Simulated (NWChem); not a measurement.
```csv
,SMILES,formula,geometry optimised at
A,[NH2][Zn][OH],ZnNH3O,PBE0/def2-SVP
B,C(#N)/C=C/C#C,C5H3N,PBE-D3(BJ)/def2-SVP
C,[SH][Zn][GeH3],ZnGeH4S,B3LYP/6-31G* (spherical d)
D,[NH2][In]([OH])[F],InNH3OF,PBE0/def2-SVP
```

**Question.** Rank by dipole moment, lowest first, as NWChem gives it at PBE/def2-SVP; def2 core potentials past Kr. Flexible species stand in one conformer each, which need not be the lowest.

**Answer.** C (1.19 D), D (2.05 D), A (2.56 D), B (3.92 D)
